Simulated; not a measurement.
`[SiH3]B[SiH3]` + `CS[SiH3]` → `[SiH3]BCS[SiH3]` + SiH₄  (formal exchange of groups at a B–Si bond)

Program: an electronic-structure code. Geometries: PBE0-D4/def2-TZVP. ΔE: electronic, gas phase. CCSD(T)/CBS adds triple-zeta CCSD(T) − MP2 to the extrapolated MP2 energy (def2 sets, frozen cores). This one scheme is used for every species. DFT in def2-TZVPP. B3LYP here is the variant with VWN-RPA as its local correlation; programs differ in this. One conformer a species, not always the lowest.

```
             level  ΔE (kcal/mol)  difference from CCSD(T)/CBS
            PBE-D4           -3.7                          1.2
         r2SCAN-D4           -4.3                          0.6
           PBE0-D4           -4.0                          0.9
          B3LYP-D4           -5.1                         -0.2
           ωB97X-V           -4.8                          0.1
           ωB97M-V           -5.8                         -0.9
            B2PLYP           -4.7                          0.2
               PBE           -2.8                          2.1
            r2SCAN           -4.0                          0.9
              PBE0           -3.1                          1.8
             B3LYP           -3.6                          1.3
     HF/def2-TZVPP           -4.0                          0.9
    MP2/def2-TZVPP           -6.6                         -1.7
SCS-MP2/def2-TZVPP           -6.0                         -1.1
   CCSD/def2-TZVPP           -4.6                          0.3
CCSD(T)/def2-TZVPP           -4.9                          0.0
     HF/def2-QZVPP           -4.0                          0.9
    MP2/def2-QZVPP           -6.6                         -1.7
SCS-MP2/def2-QZVPP           -5.9                         -1.0
      HF/CBS(def2)           -4.0                          0.9
     MP2/CBS(def2)           -6.6                         -1.7
    CCSD/CBS(def2)           -4.5                          0.4
       CCSD(T)/CBS           -4.9                            0
```

Largest T1 diagnostic among the species: 0.014.

In def2-TZVPP, CCSD(T) changes the Hartree–Fock value by −0.9 kcal/mol (the triples alone add −0.3 kcal/mol) and MP2 changes it by −2.6 kcal/mol. The D4 term adds −1.5 kcal/mol with B3LYP and −0.9 kcal/mol with PBE0; it sums over pairs of atoms, weighted by their polarisabilities, and B3LYP, whose exchange is more repulsive, gets the larger term.

CCSD(T)/CBS has its own doubt, a few kJ/mol and more with outer-core shells, so smaller differences from it don't rank the levels.

Wall times of runs on species here (5 to 14 atoms): PBE-D4/def2-TZVPP single point (4 runs), 0.6 to 4.1 s each on 2 to 4 threads; r2SCAN-D4/def2-TZVPP single point (4 runs), 1.2 to 7.5 s each on 2 to 4 threads; B97M-V/def2-TZVPP single point (3 runs), 2 to 10 s each on 2 to 4 threads; CCSD(T)/def2-QZVPP single point, 12 s on 2 threads; MP2/def2-QZVPP single point (3 runs), 6.5 to 38 s each on 2 to 4 threads; PBE0-D4/def2-TZVP vibrational analysis (3 runs), 9 s to 1.9 min each on 2 to 4 threads. They ran on various Arm Neoverse and Intel Xeon processors (where recorded). Some hosts were shared with other jobs. The program was a development build.
